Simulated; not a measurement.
The numbers below are computed, except where a source is named.
All-electron atom: Cl3+ in [Ne] 3s2 3p2 (the NIST ground configuration). Level of theory: non-relativistic Kohn-Sham, Tao-Mo meta-GGA, spin-unpolarised, spherical densities, point nucleus; meta-GGA in the generalised Kohn-Sham scheme (a radial shooting solver on a logarithmic mesh with Libxc functionals).

Unscreened Slater integrals over Kohn-Sham orbitals (eV). Empty in this configuration: 3d.

integral     value
F0(3p,3p)   16.135
F2(3p,3p)   8.2837
F0(3p,3s)   16.747
G1(3p,3s)   11.277
F0(3p,2p)   21.734
F2(3p,2p)   4.0057
G0(3p,2p)   1.6119
G2(3p,2p)   1.6274
F0(3p,2s)   21.442
G1(3p,2s)   1.2407
F0(3p,3d)   14.724
F2(3p,3d)   7.2900
G1(3p,3d)   9.1443
G3(3p,3d)   5.5869
F0(3s,3s)   17.443
F0(3s,2p)   22.999
G1(3s,2p)   1.7891
F0(3s,2s)   22.771
G0(3s,2s)   1.4285
F0(3s,3d)   15.214
G2(3s,3d)   7.0013
F0(2p,2p)   61.406
F2(2p,2p)   28.554
F0(2p,2s)   57.877
G1(2p,2s)   34.221
F0(2p,3d)   18.329
F2(2p,3d)   2.8159
G1(2p,3d)   1.7459
G3(2p,3d)  0.98142
F0(2s,2s)   55.546
F0(2s,3d)   18.305
G2(2s,3d)   1.4483
F0(3d,3d)   13.641
F2(3d,3d)   6.7205
F4(3d,3d)   4.2737

Derived for the open shells (J is the average intra-shell exchange parameter used in DFT+U). 3p: J = F2/5 = 1.657 eV; in LS coupling 1D lies 6 F2/25 = 1.988 eV above 3P.

Timing: the calculation behind this took 0.09 s (wall time) on one thread (processor not recorded).
